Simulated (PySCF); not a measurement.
# Bond length, frequency and bond energy of AcS by level of theory

State: doublet, about 0.1 electrons in the 5f shell (Mulliken). Set-up: Ac ANO-RCC-VDZP, S ANO-RCC-VDZP; spin-free X2C with a Gaussian nucleus (PySCF 2.14). De refers to Ac (6d1 7s2) + S in their high-spin ground configurations, without counterpoise correction. The functionals are run spin-unrestricted. A positive dipole means Ac(−)S(+).

```csv
Level,Re (Å),ωe (cm⁻¹),De (eV),μ (D),"CPU s a point (SCF and correlation, without the integrals)"
UHF,2.517,426,n/a,-8.91,2.1
UHF-MP2,2.497,419,n/a,n/a,3.3
UHF-SCS-MP2,2.504,417,n/a,n/a,n/a
PBE,2.504,403,5.55,-6.80,5.4
r²SCAN,2.499,414,n/a,-7.21,6.6
TPSSh,2.499,411,5.38,-7.25,7.5
PBE0,2.486,422,5.35,-7.45,12
MN15,2.478,421,5.08,-7.51,8.5
CAM-B3LYP,2.493,423,5.09,-7.99,84
```

Question: What does a quarter of exact exchange do here, going from PBE to PBE0?

Answer: PBE0 less PBE: -1.8 pm in Re, +4.7 % in ωe, -0.20 eV in De. Exact exchange removes part of the self-interaction that spreads semilocal densities, and in most molecules shortens and stiffens the bond and lowers De.

Question: What does the step from GGA to meta-GGA do here, going from PBE to r²SCAN?

Answer: r²SCAN less PBE: -0.5 pm in Re, +2.7 % in ωe. 

Question: What does second-order correlation do here, going from UHF to UHF-MP2?

Answer: UHF-MP2 less UHF: -2.0 pm in Re, -1.6 % in ωe. Correlation nearly always deepens the well. The bond shortens, as is common for weak, ionic, metallic or heavy-atom bonds, where dispersion and the correlation of outer-core electrons can pull the atoms together.

Correlated steps freeze 39 core orbitals. Spin–orbit coupling is left out, which matters for elements this heavy, above all for dissociation energies. The state is the lowest single determinant that the PBE0 search found; with open d or f shells the true ground state can be another one.

The whole job (state search and all levels along the bond) took about 22 min on 2 threads of Arm Neoverse V2 (shared host), peak memory 3.2 GiB.
